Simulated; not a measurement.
The multiplicity was assumed; other spin states weren't computed.

Level of theory: B3LYP-D3(BJ)/def2-SVP. No frequencies were computed at this level.

Input:
```yaml
crystal:
  periodic: [false, false, false]
  atoms:
    - { symbol: Sc, position_ang: [1.101223, 1.098117, 1.093196] }
    - { symbol: Sc, position_ang: [1.093826, -1.09952, -1.101745] }
    - { symbol: Sc, position_ang: [-1.099914, 1.098011, -1.095532] }
    - { symbol: Sc, position_ang: [-1.095816, -1.095623, 1.10293] }
    - { symbol: O, position_ang: [2.149775, -0.003044, -0.005637] }
    - { symbol: O, position_ang: [0.001582, 2.151178, -0.001856] }
    - { symbol: O, position_ang: [0.007857, 0.00067, 2.151601] }
    - { symbol: O, position_ang: [-2.150138, 0.001537, 0.006203] }
    - { symbol: O, position_ang: [-0.001073, -2.149023, 0.002655] }
    - { symbol: O, position_ang: [-0.007221, -0.002203, -2.151816] }
basis:
  gaussian: { orbitals: def2-svp }
hamiltonian:
  xc: b3lyp
  dispersion: d3bj
relax:
  max_steps: 150
```

Output:

```
Functional definition: B3LYP
2400 factors; integrals over basis functions are off by at most 2.5e-4 eV
mean field evaluation 1: about -95035.8254 eV, gradient 1.6e2 eV
mean field evaluation 2: about -94414.4650 eV, gradient 5.1e2 eV
mean field evaluation 4: about -95082.2436 eV, gradient 9.5e0 eV
mean field evaluation 8: about -95082.4636 eV, gradient 1.0e-1 eV
mean field evaluation 16: about -95082.4375 eV, gradient 4.5e-5 eV
mean field -95082.43753040 eV, -3494.2151300512 hartree, gradient 4.5e-5 eV, S^2 0.000000; 0 other end points of the search recorded, 0 dependent functions left out
reference -95082.43784041 eV, -3494.2151414438 hartree; 66, 66 occupied and 142, 142 virtual orbitals, 2400 factors
relax step   1: F+E_penalty+E_count = -95083.44091490 eV  Δ(F+E_penalty+E_count) = +0.000e0 eV  max|allowed force component| = 1.260e0 eV/Å  Δτ_max = 0.0000 Å  (30 SCF iters, accepted)
these checks for a lower state are left out or cut short: starts, cluster_reference, orbital_swaps, neighbouring_geometries, increment
2400 factors; integrals over basis functions are off by at most 2.6e-4 eV
mean field -95082.69232547 eV, -3494.2244935973 hartree, gradient 9.7e-6 eV, S^2 0.000000; 0 other end points of the search recorded, 0 dependent functions left out
reference -95082.69261867 eV, -3494.2245043721 hartree; 66, 66 occupied and 142, 142 virtual orbitals, 2400 factors
relax step   2: F+E_penalty+E_count = -95083.67682461 eV  Δ(F+E_penalty+E_count) = -2.359e-1 eV  max|allowed force component| = 5.603e-1 eV/Å  Δτ_max = 0.1234 Å  (37 SCF iters, accepted)
these checks for a lower state are left out or cut short: starts, cluster_reference, orbital_swaps, neighbouring_geometries, increment
2400 factors; integrals over basis functions are off by at most 2.5e-4 eV
mean field evaluation 32: about -95082.7831 eV, gradient 1.9e-5 eV
mean field -95082.78311633 eV, -3494.2278300999 hartree, gradient 1.9e-5 eV, S^2 0.000000; 0 other end points of the search recorded, 0 dependent functions left out
reference -95082.78341604 eV, -3494.2278411142 hartree; 66, 66 occupied and 142, 142 virtual orbitals, 2400 factors
relax step   3: F+E_penalty+E_count = -95083.77277223 eV  Δ(F+E_penalty+E_count) = -9.595e-2 eV  max|allowed force component| = 7.436e-2 eV/Å  Δτ_max = 0.0471 Å  (32 SCF iters, accepted)
these checks for a lower state are left out or cut short: starts, cluster_reference, orbital_swaps, neighbouring_geometries, increment
2400 factors; integrals over basis functions are off by at most 2.5e-4 eV
mean field -95082.78644603 eV, -3494.2279524642 hartree, gradient 8.9e-6 eV, S^2 0.000000; 0 other end points of the search recorded, 0 dependent functions left out
reference -95082.78674528 eV, -3494.2279634615 hartree; 66, 66 occupied and 142, 142 virtual orbitals, 2400 factors
relax step   4: F+E_penalty+E_count = -95083.77416726 eV  Δ(F+E_penalty+E_count) = -1.395e-3 eV  max|allowed force component| = 2.530e-2 eV/Å  Δτ_max = 0.0043 Å  (34 SCF iters, accepted)
these checks for a lower state are left out or cut short: starts, cluster_reference, orbital_swaps, neighbouring_geometries, increment
2400 factors; integrals over basis functions are off by at most 2.5e-4 eV
mean field -95082.78616140 eV, -3494.2279420041 hartree, gradient 2.6e-5 eV, S^2 0.000000; 0 other end points of the search recorded, 0 dependent functions left out
reference -95082.78646062 eV, -3494.2279530004 hartree; 66, 66 occupied and 142, 142 virtual orbitals, 2400 factors
relax step   5: F+E_penalty+E_count = -95083.77428527 eV  Δ(F+E_penalty+E_count) = -1.180e-4 eV  max|allowed force component| = 5.525e-4 eV/Å  Δτ_max = 0.0016 Å  (26 SCF iters, accepted)
2400 factors; integrals over basis functions are off by at most 2.5e-4 eV
mean field evaluation 64: about -95082.7862 eV, gradient 2.4e-5 eV
mean field -95082.78616140 eV, -3494.2279420041 hartree, gradient 2.6e-5 eV, S^2 0.000000; 1 other end points of the search recorded, 0 dependent functions left out
reference -95082.78646062 eV, -3494.2279530004 hartree; 66, 66 occupied and 142, 142 virtual orbitals, 2400 factors
Total energy: -95083.77458449 eV, -3494.2642658828 hartree
Atom 0 at     1.148506     1.144022     1.139431 Å, force    -0.000358    -0.000505    -0.000376 eV/Å
Atom 1 at     1.139464    -1.145899    -1.146590 Å, force    -0.000497     0.000334     0.000411 eV/Å
Atom 2 at    -1.146600     1.143960    -1.141399 Å, force     0.000508    -0.000388     0.000360 eV/Å
Atom 3 at    -1.141332    -1.142044     1.148552 Å, force     0.000381     0.000518    -0.000335 eV/Å
Atom 4 at     2.144776    -0.001777    -0.006710 Å, force     0.000534     0.000098     0.000078 eV/Å
Atom 5 at     0.001784     2.144788    -0.001840 Å, force    -0.000054     0.000529    -0.000053 eV/Å
Atom 6 at     0.006719     0.001848     2.144818 Å, force    -0.000014    -0.000005     0.000344 eV/Å
Atom 7 at    -2.144755     0.001792     0.006703 Å, force    -0.000552    -0.000063     0.000056 eV/Å
Atom 8 at    -0.001767    -2.144764     0.001848 Å, force     0.000087    -0.000553    -0.000099 eV/Å
Atom 9 at    -0.006695    -0.001826    -2.144814 Å, force    -0.000035     0.000034    -0.000386 eV/Å
Dipole moment:    -0.000005    -0.000002    -0.000011 e Å
```

Cost: around 4 core-minutes (rough).
